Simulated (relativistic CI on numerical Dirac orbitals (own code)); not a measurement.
Computed by Dirac-Coulomb-Breit CI, orbitals from a KLI potential per configuration, model QED, unscaled Slater integrals (own radial code, finite nucleus).

The strongest absorption lines from the ground level of an ion, among the configurations computed and to levels below about 197 eV (vacuum wavelength in nm, gf): 8.2265 (4.3), 8.6120 (1), 8.7744 (8), 9.7114 (2.4), 9.8072 (18), 10.197 (1.2), 10.695 (2), 10.913 (0.89).

Which ion is it?
A. Ra XXI
B. Ra XIX
C. Ra XVII
D. Rn XVII

B. Ra XIX has 70 electrons and the ground level 5s2.5p6.5d2 3F_2; the strongest line goes to 5s2.5p6.5d.5f 3G°_3. The pattern of lines fixes the number of electrons, and along that sequence the line energies rise steadily with the charge (about as its square where n changes within one kind of shell, about linearly where n is kept but much faster in heavy ions where fine structure, which grows about as Z⁴, sets the gap, and irregularly where shells cross), which fixes Z. Configurations outside the model, such as inner-shell arrays, can give stronger lines. At this charge energies of transitions that change n are usually good to better than 1 %, and those within a shell (Δn = 0) to a few per cent. Terms inside the open d or f shell come out 10 to 20 % too wide with unscaled integrals.

LS names give the leading component of a level, which can be under half, so a name can repeat, a term be missing and a line seem to break the LS rules.

Cost: the calculation behind this took 3.1 s of wall time on one thread of Intel Xeon Platinum 8488C (Sapphire Rapids). The host was shared, so the time is rough.
